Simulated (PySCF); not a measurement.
**Electronic structure of [V(CN)6]3-**

[V(CN)6]3- holds V(III), d2, at total charge -3. The structure is a model geometry with rigid ligands and bond lengths from ionic radii, not a minimum; coordination octahedral, point group Oh, metal–donor distances 2.04 Å.

The d shell alone is too small an active space for [V(CN)6]3- (an active orbital has only 0.69 squared overlap with the free ion's shell): its levels, fitted parameters, g values and moments show what this model gives and aren't sound predictions.

```
13

V     0.0000    0.0000    0.0000
C     1.4425   -0.8328    1.1778
N     2.2663   -1.3084    1.8504
C     0.0000    1.6657    1.1778
N     0.0000    2.6169    1.8504
C    -1.4425   -0.8328    1.1778
N    -2.2663   -1.3084    1.8504
C     1.4425    0.8328   -1.1778
N     2.2663    1.3084   -1.8504
C    -1.4425    0.8328   -1.1778
N    -2.2663    1.3084   -1.8504
C     0.0000   -1.6657   -1.1778
N     0.0000   -2.6169   -1.8504
```

Method (PySCF 2.14, density fitting): CASSCF(2,5) with orbitals averaged over all microstates of the shell, strongly contracted NEVPT2 on the averaged canonical orbitals; basis x2c-TZVPall on the metal, x2c-SVPall elsewhere; spin-free X2C; IEF-PCM water; spin-orbit coupling by state interaction with the mean-field operator over all roots.

## Spin-free states

```json
{"2S+1": "3", "deg.": "3", "symmetry": "3T1g", "free-ion term": "3F 0.89", "CASSCF / cm⁻¹": "0", "NEVPT2 / cm⁻¹": "0", "f(ED)": "–", "occupations": "0.7 0.7 0.7 0.0 0.0"}
{"2S+1": "1", "deg.": "3", "symmetry": "1T2g", "free-ion term": "1D 0.53", "CASSCF / cm⁻¹": "11745", "NEVPT2 / cm⁻¹": "9630", "f(ED)": "–", "occupations": "0.7 0.7 0.7 0.0 0.0"}
{"2S+1": "1", "deg.": "2", "symmetry": "1Eg", "free-ion term": "1G 0.52", "CASSCF / cm⁻¹": "11973", "NEVPT2 / cm⁻¹": "9758", "f(ED)": "–", "occupations": "0.7 0.7 0.7 0.0 0.0"}
{"2S+1": "1", "deg.": "1", "symmetry": "1A1g", "free-ion term": "1G 0.60", "CASSCF / cm⁻¹": "26926", "NEVPT2 / cm⁻¹": "21758", "f(ED)": "–", "occupations": "0.6 0.6 0.6 0.0 0.0"}
{"2S+1": "3", "deg.": "3", "symmetry": "3T2g", "free-ion term": "3F 1.00", "CASSCF / cm⁻¹": "26993", "NEVPT2 / cm⁻¹": "32214", "f(ED)": "0", "occupations": "0.3 0.3 0.3 0.5 0.5"}
{"2S+1": "3", "deg.": "3", "symmetry": "3T1g", "free-ion term": "3P 0.89", "CASSCF / cm⁻¹": "37650", "NEVPT2 / cm⁻¹": "39910", "f(ED)": "0", "occupations": "0.3 0.3 0.3 0.5 0.5"}
{"2S+1": "1", "deg.": "3", "symmetry": "1T2g", "free-ion term": "1G 0.53", "CASSCF / cm⁻¹": "39624", "NEVPT2 / cm⁻¹": "42673", "f(ED)": "–", "occupations": "0.3 0.3 0.3 0.5 0.5"}
{"2S+1": "1", "deg.": "3", "symmetry": "1T1g", "free-ion term": "1G 1.00", "CASSCF / cm⁻¹": "42976", "NEVPT2 / cm⁻¹": "45600", "f(ED)": "–", "occupations": "0.3 0.3 0.3 0.5 0.5"}
{"2S+1": "3", "deg.": "1", "symmetry": "3A2g", "free-ion term": "3F 1.00", "CASSCF / cm⁻¹": "55729", "NEVPT2 / cm⁻¹": "65408", "f(ED)": "0", "occupations": "0.0 0.0 0.0 1.0 1.0"}
{"2S+1": "1", "deg.": "2", "symmetry": "1Eg", "free-ion term": "1D 0.52", "CASSCF / cm⁻¹": "69197", "NEVPT2 / cm⁻¹": "76495", "f(ED)": "–", "occupations": "0.0 0.0 0.0 1.0 1.0"}
{"2S+1": "1", "deg.": "1", "symmetry": "1A1g", "free-ion term": "1S 0.60", "CASSCF / cm⁻¹": "84665", "NEVPT2 / cm⁻¹": "87063", "f(ED)": "–", "occupations": "0.0 0.0 0.0 1.0 1.0"}
```

Energies are counted from the ground state at NEVPT2 level. Weights follow the labels. f(ED) is the electric-dipole oscillator strength from the ground state at the fixed geometry, without vibronic coupling; occupations, where given, run over the ligand-field orbitals from the lowest.

## Spin-orbit levels

```csv
E / cm⁻¹,deg.,make-up
0.0,2,1.00 3T1g
1.6,3,1.00 3T1g
208.8,3,1.00 3T1g
310.5,1,1.00 3T1g
9735.7,3,1.00 1T2g
9866.1,2,1.00 1Eg
21865.0,1,1.00 1A1g
32239.8,1,1.00 3T2g
32281.2,3,1.00 3T2g
32362.0,3,1.00 3T2g
32362.7,2,1.00 3T2g
39894.5,1,1.00 3T1g
39955.9,3,1.00 3T1g
40075.8,3,1.00 3T1g
40081.3,2,1.00 3T1g
42784.6,3,1.00 1T2g
```

Only the lowest levels are listed: 36 of 45 states.

## Ligand-field fit

```
          cm⁻¹  CASSCF
             B     825
   B, free ion    1086
             C    3151
   C, free ion    4071
rms of the fit     298
```

```csv
orbital,CASSCF / cm⁻¹,metal share,main function
1,0,0.94,degenerate set
2,0,0.94,degenerate set
3,0,0.94,degenerate set
4,28847,0.84,degenerate set
5,28847,0.84,degenerate set
```

ζ = 175 cm⁻¹, against 209 for the free ion.

The ground state is orbitally degenerate in this regular structure, which would distort (Jahn–Teller), so its moment is that of the undistorted model. NEVPT2 lifts 3T2g from 26992 to 32214 cm⁻¹; on the d shell alone such lifts tend to overshoot. NEVPT2 on the d shell alone tends to put d–d bands too high for such charged or covalently bound ions.

The job took 28 s on one thread of AMD EPYC 9R14 (shared host), with 216 basis functions and a peak of 0.61 GiB, launched as `OMP_NUM_THREADS=1 python lf_run.py task.json out`.
